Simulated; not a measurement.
All-electron atom: Mt I in [Rn] 5f13.5 6d7 7s2 7p0.5 (fractional occupations, a model configuration). All-electron calculation, scalar-relativistic Kohn-Sham, PBE, spin-polarised, spherical densities, point nucleus; open shells are filled with parallel spins first (spin-orbit coupling, left out, can overturn this in heavy ions). Program: a radial shooting solver on a logarithmic mesh with Libxc functionals.

Radial electron density D(r) = 4 pi r^2 rho(r):

```
   r/bohr * D(r) (the largest magnitude, 226, reaches the edge; | marks zero)
 0.002839 |                                 *
 0.003359 |                                    *
 0.003973 |                                      *
 0.004662 |                                        *
 0.005515 |                                        *
 0.006524 |                                        *
 0.007656 |                                       *
 0.009057 |                                     *
  0.01071 |                                   *
  0.01257 |                                  *
  0.01487 |                                   *
  0.01759 |                                      *
  0.02065 |                                           *
  0.02442 |                                                 *
  0.02889 |                                                     *
   0.0339 |                                                      *
  0.04011 |                                                   *
  0.04744 |                                              *
  0.05568 |                                           *
  0.06586 |                                            *
  0.07791 |                                                  *
  0.09143 |                                                      *
   0.1082 |                                                   *
   0.1279 |                                           *
   0.1501 |                                    *
   0.1776 |                                     *
   0.2101 |                                         *
   0.2465 |                                       *
   0.2916 |                              *
    0.345 |                    *
   0.4049 |                *
   0.4789 |                *
   0.5665 |               *
   0.6648 |             *
   0.7865 |         *
   0.9303 |      *
    1.092 |    *
    1.291 |   *
    1.528 |  *
    1.793 | *
    2.121 |*
    2.509 |*
    2.944 *
    3.483 *
     4.12 *
    4.835 *
    5.719 *
    6.765 *
    7.939 *
    9.391 *
    11.11 *
    13.04 *
    15.42 *
```

D(r) has 5 maxima, at r = 0.00560, 0.0323, 0.0944, 0.222, 0.511 bohr, and minima at 0.0128, 0.0575, 0.161, 0.428 bohr, inside which lie 1.78, 10.52, 30.32, 62.86 electrons.

Timing: the calculation behind this took 0.42 s of wall time on one thread (processor not recorded).
